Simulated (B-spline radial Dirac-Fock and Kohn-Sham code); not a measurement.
## Magnetic form factor of the 5f shell of Bk

System: the free berkelium atom, [Rn] 5f8 7s2 7p1 (an excited configuration).

Input file task.json (cfg lists n, l and occupation; rrms is the nuclear radius in fm):

```json
{"items": [{
  "Z": 97,
  "q": 0,
  "cfg": [[1, 0, 2], [2, 0, 2], [2, 1, 6], [3, 0, 2], [3, 1, 6], [3, 2, 10], [4, 0, 2], [4, 1, 6], [4, 2, 10], [4, 3, 14], [5, 0, 2], [5, 1, 6], [5, 2, 10], [5, 3, 8], [6, 0, 2], [6, 1, 6], [7, 0, 2], [7, 1, 1]],
  "A": 247,
  "rrms": 5.8153,
  "do": ["scatter"],
  "s": [0.0, 0.04, 0.05, 0.06, 0.07, 0.08, 0.1, 0.13, 0.16, 0.19, 0.24, 0.3, 0.37, 0.45, 0.55, 0.68, 0.84, 1.04, 1.28, 1.58, 1.95, 2.4, 2.96],
  "pz": [0, 0.1, 0.2, 0.3, 0.4, 0.5, 0.6, 0.8, 1.0, 1.2, 1.4, 1.6, 1.8, 2.0, 2.5, 3.0, 4.0, 5.0, 7.0, 10.0, 15.0, 20.0, 30.0, 40.0, 60.0, 100.0],
  "hv_scatter": [1000, 2000, 5000, 30000, 50000, 200000, 500000, 1000000]
}]}
```

Command: `python xray_run.py task.json out`

The computed values come from an atomic code on a B-spline grid: Dirac-Fock densities. ⟨j_K⟩ is the integral of the 5f radial density with the spherical Bessel function j_K(4πsr), s = sin θ/λ.

```csv
s (Å⁻¹),⟨j0⟩,⟨j2⟩,⟨j4⟩,⟨j6⟩
0,1.0000,0.0000,0.0000,0.0000
0.04,0.9811,0.0075,0.0000,0.0000
0.05,0.9707,0.0116,0.0001,0.0000
0.06,0.9582,0.0165,0.0001,0.0000
0.07,0.9436,0.0222,0.0003,0.0000
0.08,0.9271,0.0286,0.0004,0.0000
0.1,0.8890,0.0431,0.0010,0.0000
0.13,0.8209,0.0680,0.0026,0.0001
0.16,0.7436,0.0949,0.0053,0.0002
0.19,0.6611,0.1217,0.0095,0.0006
0.24,0.5221,0.1616,0.0194,0.0019
0.3,0.3678,0.1957,0.0354,0.0049
0.37,0.2204,0.2134,0.0565,0.0109
0.45,0.1010,0.2078,0.0790,0.0204
0.55,0.0164,0.1757,0.0991,0.0343
0.68,-0.0214,0.1188,0.1078,0.0511
0.84,-0.0149,0.0570,0.0967,0.0640
1.04,0.0097,0.0118,0.0670,0.0658
1.28,0.0248,-0.0042,0.0323,0.0534
1.58,0.0216,0.0008,0.0069,0.0313
```

Radial moments of the shell: ⟨r²⟩ = 1.618, ⟨r⁴⟩ = 5.367, ⟨r⁶⟩ = 34.84 in powers of bohr.
